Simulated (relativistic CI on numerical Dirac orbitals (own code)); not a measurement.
Level scheme of Mc XLV

Calculated at this level of theory: Dirac-Coulomb-Breit CI, orbitals from a KLI potential per configuration, model QED (radiative potential, 1s self-energy scaled to tabulated hydrogen-like ionisation energies up to Z = 110 and extrapolated), unscaled Slater integrals (own radial code, finite nucleus).

Configuration list (outside the closed core [Kr] 4d10 4f14): 5s2 5p6 5d3, 5s2 5p6 5d2 5f, 5s2 5p5 5d4, 5s2 5p6 5d2 5g, 5s2 5p6 5d2 6s, 5s 5p6 5d4, 5s2 5p6 5d 5f 6s, 5s2 5p6 5d2 6p, 5s 5p6 5d3 5f, 5s2 5p6 5d 5f 5g, 5s2 5p6 5d 5f2, 5s2 5p6 5f3, 5s2 5p6 5f2 5g, 5s2 5p6 5f2 6s, 5s2 5p6 5f2 6p, 5s2 5p6 5d 5g2, 5s2 5p6 5f 5g2, 5s2 5p6 5g3, 5s2 5p6 5g2 6s, 5s2 5p6 5g2 6p, 5s2 5p6 5d 6s2, 5s2 5p6 5f 6s2, 5s2 5p6 5g 6s2, 5s2 5p6 6s2 6p, 5p6 5d5, 5p5 5d6, 5s2 5p6 5d 5g 6s, 5s2 5p6 5f 5g 6s, 5s2 5p6 5g 6s 6p. Double excitations out of closed p, d and f shells are left out; levels of such configurations are missing from the list, as are those of other unlisted configurations, and high levels can miss mixing partners. These lack a partner that the ground configuration has and come out too high: 5s 5p6 5d3 5f.

The lowest level is 5s2 5p6 5d3 2D_3/2, with 43 % of that term; Hund's rules for 5s2 5p6 5d3 give 4F with J = 3/2, of which the calculation keeps J, while another term leads.

```csv
No.,Configuration,Term,J,E (cm⁻¹),%,Next component (%),Landé g,Lifetime (s)
1,5s2 5p6 5d3,2D,3/2,0,43,39 4F,0.760,
2,5s2 5p6 5d3,4F,5/2,360164,78,19 2D,1.064,1.00e-06
3,5s2 5p6 5d3,4P,3/2,374313,38,34 4F,1.156,1.29e-06
4,5s2 5p6 5d3,4P,1/2,390010,56,44 2P,1.776,3.41e-06
5,5s2 5p6 5d3,2H,9/2,392433,50,40 2G,1.028,
6,5s2 5p6 5d3,2G,7/2,392449,50,26 4F,1.034,2.43e-04
7,5s2 5p6 5d3,2D,5/2,458354,51,25 2F,1.206,1.45e-05
8,5s2 5p6 5d3,4F,7/2,744881,72,25 2G,1.143,5.94e-07
9,5s2 5p6 5d3,4F,9/2,761841,48,40 2H,1.132,1.00e-06
10,5s2 5p6 5d3,4P,3/2,769762,40,36 2D,1.097,5.49e-07
11,5s2 5p6 5d3,2P,1/2,778417,56,44 4P,1.551,8.03e-07
12,5s2 5p6 5d3,4P,5/2,780000,48,30 2D,1.338,9.30e-07
13,5s2 5p6 5d3,2H,11/2,790248,100,,1.086,2.63e-06
14,5s2 5p6 5d3,2F,5/2,810084,45,43 2D,1.075,1.62e-06
15,5s2 5p6 5d3,2F,7/2,810279,74,24 2G,1.078,2.07e-06
16,5s2 5p6 5d3,2D,3/2,864792,84,11 2P,0.854,1.25e-06
17,5s2 5p6 5d3,2G,9/2,1145364,47,42 4F,1.179,5.29e-07
18,5s2 5p6 5d3,2P,3/2,1178223,45,36 2D,1.174,5.12e-07
19,5s2 5p6 5d3,2D,5/2,1205685,57,21 2F,1.180,4.64e-07
20,5s2 5p5 5d4,4P°,3/2,1428634,20,19 4D°,1.403,4.31e-11
21,5s2 5p5 5d4,4D°,5/2,1761576,28,23 6D°,1.472,4.57e-11
22,5s2 5p5 5d4,4P°,1/2,1789695,27,25 2P°,1.696,2.75e-11
23,5s2 5p5 5d4,4D°,7/2,1793544,24,24 2F°,1.235,4.93e-11
24,5s2 5p5 5d4,2D°,3/2,1794471,26,22 4F°,1.295,5.08e-11
25,5s2 5p5 5d4,4F°,9/2,1795282,27,22 4G°,1.190,5.49e-11
26,5s2 5p5 5d4,4G°,11/2,1814064,30,30 2H°,1.143,1.08e-10
27,5s2 5p5 5d4,2G°,7/2,1819253,22,21 2F°,1.092,3.49e-11
28,5s2 5p5 5d4,2F°,5/2,1834656,24,22 4F°,1.047,4.45e-11
29,5s2 5p5 5d4,4D°,3/2,1848374,22,18 4P°,1.386,3.26e-11
30,5s2 5p5 5d4,4D°,5/2,1857639,24,18 2D°,1.241,3.85e-11
31,5s2 5p5 5d4,2G°,9/2,1870262,32,21 4F°,1.118,1.02e-10
32,5s2 5p5 5d4,2F°,7/2,1878933,25,24 4F°,1.137,6.59e-11
33,5s2 5p5 5d4,2F°,5/2,1907534,32,27 4G°,0.852,1.69e-12
34,5s2 5p5 5d4,2D°,3/2,1940081,33,25 4F°,0.831,1.13e-12
35,5s2 5p5 5d4,4D°,1/2,1943814,34,29 2P°,0.700,7.30e-13
36,5s2 5p6 5d2 5f,4H°,7/2,2124462,37,32 2G°,0.901,2.00e-10
37,5s2 5p5 5d4,6D°,7/2,2127841,27,16 6F°,1.291,5.13e-11
38,5s2 5p6 5d2 5f,4I°,9/2,2130469,49,29 2H°,0.863,7.93e-10
39,5s2 5p5 5d4,6D°,9/2,2134375,26,13 4H°,1.220,8.24e-11
40,5s2 5p5 5d4,6D°,3/2,2145101,22,19 2P°,1.469,3.04e-11
41,5s2 5p5 5d4,4P°,1/2,2149963,33,28 4D°,1.569,6.39e-11
42,5s2 5p5 5d4,4G°,11/2,2156361,34,22 4H°,1.193,1.14e-10
43,5s2 5p5 5d4,4F°,5/2,2162073,23,23 6P°,1.339,5.39e-11
44,5s2 5p5 5d4,4D°,7/2,2163688,29,18 4F°,1.152,4.43e-11
45,5s2 5p5 5d4,4D°,5/2,2168941,36,13 4P°,1.273,3.22e-11
```

Energies count from the lowest computed level; ° marks odd parity; lifetimes are radiative, by E1, M1, E2, M2, E3 decay to levels of this space only; some are left blank where a channel outside the calculation adds to the decay or the decay crosses a small, uncertain gap.

The mean weight of the leading LS term, summed over parents, in these 45 levels is 41 %, and that of the leading jj configuration (from the same eigenvectors) 95 %, so jj coupling describes them better and the LS labels are nominal.

At this charge energies of transitions that change n are usually good to better than 1 %, and those within a shell (Δn = 0) to a few per cent.

LS names give the leading component of a level, which can be under half, so a name can repeat, a term be missing and a line seem to break the LS rules.

Timing: the calculation behind this took 4.9 s of wall time on one thread of Arm Neoverse N1. The host was shared with other jobs.
